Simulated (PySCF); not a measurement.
# Electric field gradients of Pd(PH3)2(C2H2) (SMILES [PH3]->[Pd]1(<-[PH3])<-[CH]#[CH]->1)

Bonds: Pd1-P2 2.306 Å, Pd1-P6 2.305 Å, Pd1-C10 2.066 Å, Pd1-C11 2.067 Å, C10-C11 1.270 Å. P2 carries H3, H4, H5; P6 carries H7, H8, H9; C10 carries H12; C11 carries H13.

Level of theory for the field gradients with picture change: PBE0/pcSseg-1 (x2c-TZVPall-2c with s functions decontracted on Pd), 2c X2C, spin–orbit coupling included (SNSO), isolated molecule, finite nuclei, structure from PBE0-D3(BJ)/def2-SVP (PySCF integrals, density fitting).

Quadrupole moments (barn): 105Pd 0.66. Density functionals give field gradients at transition metals only roughly, most of all for d10 centres.

Question: Give Vzz, the asymmetry η and eQq/h.

Answer: 
| nucleus | atoms | Vzz (au) | η | eQq/h (MHz) |
| --- | --- | --- | --- | --- |
| 105Pd | Pd1 | -1.009 | 0.65 | -156.4 |

Question: What do the heavy atoms' gradients become without picture change?

Answer: 
```csv
atoms,with picture change,without
Pd1,-1.009,-1.258
```

Vzz in au. Without picture change the untransformed operator acts on decoupled orbitals, whose amplitude near the nucleus is too large.

The PySCF run behind this (13 atoms in its input) took 4.1 min of wall time on one thread of Arm Neoverse V1, with a peak memory of 1.5 GiB. The host was shared with other jobs, which can slow a run.
